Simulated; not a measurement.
The thorium ion Th4+, configuration [Rn] (the NIST ground configuration). All-electron calculation, Dirac Kohn-Sham, PBEsol, spin-unpolarised, spherical densities, point nucleus. Program: a radial shooting solver on a logarithmic mesh with Libxc functionals.

Spin-orbit splittings of the eigenvalues, e(l+1/2) - e(l-1/2), with zeta = 2 splitting/(2l+1) and mean radii in bohr:

shell,occ.,splitting (eV),zeta (eV),<r> j=l-1/2,<r> j=l+1/2
2p,6,3433,2289,0.04746,0.05742
3p,6,786.3,524.2,0.1431,0.1610
3d,10,161.3,64.52,0.1390,0.1444
4p,6,202.8,135.2,0.3303,0.3665
4d,10,37.48,14.99,0.3644,0.3753
4f,14,9.558,2.731,0.3676,0.3731
5p,6,46.61,31.07,0.7283,0.8075
5d,10,6.864,2.746,0.9126,0.9408
5f,0,0.7349,0.2100,1.445,1.472
6p,6,8.464,5.643,1.676,1.862

Cost: the run behind this took 0.17 s of wall time on one thread (processor not recorded).
